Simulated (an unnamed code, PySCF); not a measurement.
Energy difference 2 R1 → P1, each structure at its B3LYP-D3(BJ)/def2-TZVP stationary point, reached from a drawn start (curvature not checked).
R1: N2 (SMILES N#N), charge 0, multiplicity 1.
P1, N4 (SMILES N#N.N#N) (charge 0, multiplicity 1):
```tsv
atom	x (Å)	y (Å)	z (Å)
N	-2.0538	0.0000	-0.5454
N	-2.0538	0.0000	0.5454
N	1.5084	0.0000	0.0000
N	2.5993	0.0000	0.0000
```

P less R. No zero-point or thermal terms. One arrangement of each flexible species, with no search for the lowest. No counterpoise correction.

Correlated levels freeze the cores.

Codes used: unnamed code; PySCF for the D3/D4 terms. Each number belongs to the level named beside it.

Total energies in hartree:

```csv
structure,PBE/def2-TZVPPD,B3LYP-D3(BJ)/def2-TZVPPD,CCSD(T)/aug-cc-pVQZ
R1,-109.452323,-109.574553,-109.406997
P1,-218.904922,-219.149576,-218.814544
```

Question: Work out the reaction energy at each level in kJ/mol (1 hartree = 2625.49964 kJ/mol), and say how far PBE/def2-TZVPPD lies from CCSD(T)/aug-cc-pVQZ.

Answer: 
- PBE/def2-TZVPPD: (-218.904922) − 2 × (-109.452323) = -0.000276 hartree = -0.7 kJ/mol
- B3LYP-D3(BJ)/def2-TZVPPD: (-219.149576) − 2 × (-109.574553) = -0.000470 hartree = -1.2 kJ/mol
- CCSD(T)/aug-cc-pVQZ: (-218.814544) − 2 × (-109.406997) = -0.000550 hartree = -1.4 kJ/mol
PBE/def2-TZVPPD less CCSD(T)/aug-cc-pVQZ: 0.7 kJ/mol. CCSD(T)/aug-cc-pVQZ is the level counted from, the highest shown, and no exact or measured value.
